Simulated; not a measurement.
Reactions of `[CH3][Ga]([CH3])[O][SiH3]`.

Gas-phase electronic energies from the program, PBE0-D4/def2-TZVP geometries. CCSD(T)/CBS is the MP2 limit (def2-TZVPP, def2-QZVPP) plus CCSD(T) − MP2 in def2-TZVPP, frozen cores. This one scheme is used for every species. Functionals use def2-TZVPP. Elements past krypton have def2 core potentials. For Br, Ga, Se, Sn outer-core shells are correlated without core-valence functions, which leaves a few kJ/mol of doubt a bond. Scalar relativity is left out up to krypton. Each species was taken in one conformer, which may not be the lowest.

```json
{"reaction": "`[CH3][Ga]([CH3])[O][SiH3]` + `[OH][SnH]([F])[F]` → `[F][SnH]([F])[O][SiH3]` + `[CH3][Ga]([CH3])[OH]`", "CCSD(T)/CBS(def2) (eV)": "0.05"}
{"reaction": "`[CH3][Ga]([CH3])[O][SiH3]` + `BSC` → `CSB[SiH3]` + `[CH3][Ga]([CH3])[OH]`", "CCSD(T)/CBS(def2) (eV)": "1.17"}
{"reaction": "`[CH3][Ga]([CH3])[O][SiH3]` + `O=C(O)[SeH]` → `O=C([SeH])O[SiH3]` + `[CH3][Ga]([CH3])[OH]`", "CCSD(T)/CBS(def2) (eV)": "?"}
{"reaction": "`[CH3][Ga]([CH3])[O][SiH3]` + `[OH][Al]([OH])[Br]` → `[OH][Al]([Br])[O][SiH3]` + `[CH3][Ga]([CH3])[OH]`", "CCSD(T)/CBS(def2) (eV)": "-0.02"}
{"reaction": "`[CH3][Ga]([CH3])[O][SiH3]` + `BOB` → `BOB[SiH3]` + `[CH3][Ga]([CH3])[OH]`", "CCSD(T)/CBS(def2) (eV)": "1.34"}
{"reaction": "`[CH3][Ga]([CH3])[O][SiH3]` + `[NH2][AlH][CH2][SiH3]` → `[NH2][Al]([SiH3])[CH2][SiH3]` + `[CH3][Ga]([CH3])[OH]`", "CCSD(T)/CBS(def2) (eV)": "?"}
```

(1) Fill in the missing values. (Estimate.)

Largest T1 diagnostic: 0.015, for `CSB[SiH3]`.

## Answers

(1) The calculation gave: `[CH3][Ga]([CH3])[O][SiH3]` + `O=C(O)[SeH]` → `O=C([SeH])O[SiH3]` + `[CH3][Ga]([CH3])[OH]`: +0.25 eV; `[CH3][Ga]([CH3])[O][SiH3]` + `[NH2][AlH][CH2][SiH3]` → `[NH2][Al]([SiH3])[CH2][SiH3]` + `[CH3][Ga]([CH3])[OH]`: +0.99 eV.

Wall-clock times of runs on species here (6 to 15 atoms): PBE0-D4/def2-TZVPP single point (14 runs), 1.6 to 5.5 s each on 2 to 4 threads, plus one NVIDIA H100 GPU for 2 of the runs; PBE0-D4/def2-TZVP vibrational analysis (12 runs), 24 s to 3.2 min each on 2 to 4 threads, plus one NVIDIA H100 GPU for one of the runs. They ran on various AMD EPYC, Arm Neoverse and Intel Xeon processors (where recorded). Some hosts and some GPUs were shared, so the times are rough. The program was a development build.
